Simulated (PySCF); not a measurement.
Cartesian coordinates in Å; atom numbers follow the order of the lines, from 1:
```xyz
10

B    -0.8832    0.6998    0.6770
I    -2.3175   -0.3005    1.9962
I    -1.0221    2.8817    0.5554
S     0.9781    0.1598    1.0926
B     0.9008   -0.7185   -0.6819
I     2.3690    0.1926   -2.0278
I     0.9578   -2.9006   -0.4994
S    -0.9399   -0.1325   -1.1196
H     0.7018   -0.9226    1.8594
H    -0.6200    0.9642   -1.8476
```

Geometry: PBE0-D3(BJ)/def2-SVP; GIAO shifts from PySCF 2.14, gas phase, scalar relativity only through the core potential, averaged over equivalent atoms.

At PBE0/pcSseg-1 (def2-TZVP on I) (292 basis functions, 100 s wall time on 1 thread of an Arm Neoverse V1, shared host):
```tsv
atoms	δ (ppm)
B1/B5	1.8
S4/S8	107.4
H9/H10	5.55
```

Referencing at the same level of theory: $^{11}$B (σ = 100.73 ppm) against BF3·OEt2; $^{33}$S (σ = 495.66 ppm) against CS2; TMS for $^{1}$H (σ = 31.27 ppm).

Q: Predict the values at KT2/pcSseg-1 (def2-TZVP on I) on the same geometry.

A: 
```json
{"atoms": "B1/B5", "δ at KT2/pcSseg-1 (def2-TZVP on I)": "1.5", "change": "-0.3"}
{"atoms": "S4/S8", "δ at KT2/pcSseg-1 (def2-TZVP on I)": "155.3", "change": "+47.9"}
{"atoms": "H9/H10", "δ at KT2/pcSseg-1 (def2-TZVP on I)": "5.97", "change": "+0.42"}
```

δ = σ(ref) − σ, references computed at the same level: BF3·OEt2 for $^{11}$B (σref 99.90); $^{33}$S (σref 518.69) against CS2; $^{1}$H (σref 31.18) against TMS.

The largest change is at S4/S8 (sulfur bonded to 2 B, H). Cost: 292 basis functions, 120 s wall time on 1 thread of an Arm Neoverse V1, shared host.

I is described by an effective core potential, so it has no shielding of its own here; spin–orbit effects on the atoms bonded to it, which can be large, are absent, and the values of these neighbours are rough.
